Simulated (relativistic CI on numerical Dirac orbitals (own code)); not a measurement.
**Inner-shell lines of Sn18+**

Computed by Dirac-Coulomb-Breit CI, separate exchange-only KLI orbitals for each configuration, a model potential for QED, unscaled Slater integrals (own radial code, finite nucleus).

Configurations in the expansion (outside the closed core 1s2 2p6 3s2 3p6 3d10): 2s²4s²4p², 2s4s²4p³, 2s4s²4p²5p, 2s4s4p³5p, 2s4s4p⁴, 2s²4s4p³. Levels of other configurations are missing.

The table holds the strongest lines. The upper levels have an inner-shell vacancy. Auger decay, open to those above the ionisation limit, is not computed, and radiative decays to configurations outside the model are missing too. Absolute energies can be off by a few tenths of a per cent, so close lines can change order. LS names give the leading component, which can be well under half, for lower levels too. Brackets number the levels in order of energy.

```csv
λ (Å),Upper,Lower,A (s⁻¹),gA (s⁻¹)
2.78107,2s4s²4p³ ³D°1 [19],2s²4s²4p² ¹D2 [4],9.95e+12,2.98e+13
2.78002,2s4s²4p³ ³S°1 [17],2s²4s²4p² ³P2 [3],1.77e+13,5.32e+13
2.77966,2s4s²4p³ ³D°3 [20],2s²4s²4p² ¹D2 [4],7.79e+12,5.46e+13
2.77922,2s4s²4p³ ¹D°2 [21],2s²4s²4p² ¹D2 [4],9.84e+12,4.92e+13
2.77511,2s4s²4p³ ¹P°1 [25],2s²4s²4p² ¹S0 [5],1.03e+13,3.10e+13
2.77369,2s4s²4p³ ³D°2 [18],2s²4s²4p² ³P1 [2],7.43e+12,3.72e+13
2.77347,2s4s²4p³ ³S°1 [17],2s²4s²4p² ³P0 [1],1.75e+13,5.26e+13
2.77336,2s4s²4p³ ³D°3 [20],2s²4s²4p² ³P2 [3],7.53e+12,5.27e+13
2.77332,2s4s²4p³ ³D°1 [19],2s²4s²4p² ³P1 [2],1.83e+13,5.50e+13
2.77293,2s4s²4p³ ¹D°2 [21],2s²4s²4p² ³P2 [3],2.06e+13,1.03e+14
2.77177,2s4s²4p³ ³P°2 [24],2s²4s²4p² ¹D2 [4],1.58e+13,7.91e+13
2.77155,2s4s4p⁴ ⁵P3 [26],2s²4s4p³ ⁵S°2 [6],1.29e+13,9.04e+13
2.77143,2s4s²4p³ ¹P°1 [25],2s²4s²4p² ¹D2 [4],2.10e+13,6.31e+13
2.77059,2s4s²4p³ ³P°1 [23],2s²4s²4p² ³P2 [3],1.17e+13,3.52e+13
2.76984,2s4s4p⁴ ³P2 [27],2s²4s4p³ ⁵S°2 [6],1.12e+13,5.62e+13
2.76729,2s4s4p⁴ ⁵P1 [28],2s²4s4p³ ⁵S°2 [6],1.38e+13,4.14e+13
2.64124,2s4s4p³5p ⁵P3 [89],2s²4s4p³ ⁵S°2 [6],7.77e+12,5.44e+13
2.64084,2s4s²4p²5p ³D°3 [61],2s²4s²4p² ³P2 [3],6.80e+12,4.76e+13
2.64082,2s4s²4p²5p ³D°2 [56],2s²4s²4p² ³P1 [2],7.13e+12,3.57e+13
2.64048,2s4s²4p²5p ³D°3 [77],2s²4s²4p² ¹D2 [4],5.84e+12,4.09e+13
```

The calculation behind this took 0.64 s of wall time on one thread (processor not recorded).
